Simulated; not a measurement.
```yaml
crystal:
  periodic: [false, false, false]
  atoms:
    - {symbol: O, position_ang: [-2.082909, 1.268684, -0.714600]}
    - {symbol: Sn, position_ang: [-0.457211, 1.048236, 0.382277]}
    - {symbol: C, position_ang: [1.020311, -0.185848, -0.709693]}
    - {symbol: Si, position_ang: [0.483737, -1.209566, 0.763079]}
    - {symbol: H, position_ang: [-2.762214, 0.633949, -0.477123]}
    - {symbol: H, position_ang: [0.045986, 2.609095, 0.811728]}
    - {symbol: H, position_ang: [2.049619, 0.165876, -0.732836]}
    - {symbol: H, position_ang: [0.690142, -0.532840, -1.687523]}
    - {symbol: H, position_ang: [-0.362952, -2.401988, 0.511320]}
    - {symbol: H, position_ang: [1.458590, -1.446799, 1.856472]}
basis:
  gaussian: {orbitals: x2c-TZVPPall}
magnetization: {spin_polarized: true, initial_magnetization: 0}
hamiltonian: {xc: {name: BHLYP}, dispersion: d3bjatm, pseudopotentials: {relativity: none}}
smearing: {width: 0.1}
```

```sh
$ dft run in.yaml --threads 4 --pin off --events-out ev --progress --plain --max-ram 10444MiB
```

(1) How does the program answer? (Estimate.)

Answers

(1) Computed: The input was rejected before any iteration.
```
Error: YAML parse error: error: line 18 column 1: unknown field `smearing`, expected one of crystal, accuracy, basis, kpoints, hamiltonian, magnetization, projection, total_charge, correlation, batch, efield, external_charges, scf, relax, neb, saddle, md, ramp, phonons, dielectric, real_time, elastic, magnetic_configurations, gw, evaluate, workflow, output, checkpoint, execution
16 | magnetization: {spin_polarized: true, initial_magnetization: 0}
17 | hamiltonian: {xc: {name: BHLYP}, dispersion: d3bjatm, pseudopoten…
18 | smearing: {width: 0.1}
```
